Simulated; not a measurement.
The cluster Ge₂C₅. Charge 0, multiplicity 1. Geometry r2SCAN-D4/def2-SVP, basis def2-TZVP.

```xyz
7

Ge   -0.387    1.871   -0.399
Ge    1.243   -2.170    0.706
C    -0.106   -1.060    0.127
C     1.388    1.145    0.245
C     0.989   -0.095    0.312
C    -1.197   -0.340   -0.311
C    -1.929    0.650   -0.681
```

```csv
run,HOMO (eV),LUMO (eV)
A,-6.75,-3.50
B,-6.55,-3.62
C,-8.53,-1.67
D,-6.17,-4.15
E,-5.96,-4.13
```

B3LYP takes the VWN-RPA correlation. Another isomer (singlet) lies 0.40 eV lower at PBE0-D4/def2-TZVP; other spin states weren't run for this one.

Question: The runs used B3LYP, PBE, PBE0, r2SCAN, ωB97M-V. Estimate which is which.

Answer: A PBE0 (25 % exact exchange); B B3LYP (20 % exact exchange); C ωB97M-V (range-separated); D r2SCAN (0 % exact exchange); E PBE (0 % exact exchange). Exact exchange lowers occupied and raises empty levels; among semilocal functionals meta-GGAs tend to open the gap a little, and such runs are hard to tell apart. The gap grows from 1.83 eV (PBE) to 6.86 eV (ωB97M-V). The restricted singlet is unstable towards broken spin symmetry in Hartree–Fock (as tested in another run); at PBE0-D4/def2-TZVP, B3LYP-D4/def2-TZVP, ωB97M-V/def2-TZVP, r2SCAN-D4/def2-TZVP and others this wasn't settled.

Run times: 5 timed runs behind this (inputs of 7 atoms) took 3.8 to 16 s of wall time each (median 7.5 s), on 4 threads of Arm Neoverse V1. For example: B3LYP-D4/def2-TZVP single point, 6 s; PBE0-D4/def2-TZVP single point, 7.5 s; r2SCAN-D4/def2-TZVP single point, 7.5 s; wB97M-V/def2-TZVP single point, 16 s. This isn't a like-for-like benchmark. The hosts were shared with other jobs. The program was a development build.
